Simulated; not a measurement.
Task: The mean radii <r> (bohr) of the occupied orbitals of an atom or ion are listed with their occupations. Calculated with a radial shooting solver on a logarithmic mesh with Libxc functionals: scalar-relativistic Kohn-Sham, LDA (Slater exchange, Perdew-Wang correlation), spin-polarised, spherical densities, point nucleus.

orbital  occ.      <r>
1s down     1  0.01100
1s up       1  0.01100
2s up       1  0.04620
2s down     1  0.04620
2p up       3  0.04522
2p down     3  0.04522
3s up       1   0.1200
3s down     1   0.1200
3p up       3   0.1279
3p down     3   0.1279
3d up       5   0.1173
3d down     5   0.1173
4s up       1   0.2568
4s down     1   0.2568
4p up       3   0.2837
4p down     3   0.2837
4d up       5   0.2929
4d down     5   0.2929
4f up       7   0.2807
4f down     7   0.2806
5s up       1   0.5139
5s down     1   0.5139
5p up       3   0.5893
5p down     3   0.5893
5d up       5   0.6748
5d down     5   0.6746
6s up       1    1.109
6s down     1    1.105
6p up       3    1.419
6p down     3    1.410
5f up       7   0.9029
5f down     7   0.8976
7s up       1    3.064
7s down     1    3.177
6d up       3    2.509

Name the element and its charge. Open shells, if any, are filled with parallel spins first.

Result: Z = 105, dubnium, charge 0: Db in [Rn] 5f14 6d3 7s2. The 1s radius gives Z: for a bare nucleus <r> = (2 gamma + 1)/(2Z) with gamma = sqrt(1 - (Z/c)^2), 0.01088 bohr for Z = 105, and screening makes it slightly larger (0.01100 here). The occupations add up to 105, and the charge is Z minus that.

Time and hardware: the run behind this took 0.54 s on one thread (processor not recorded).
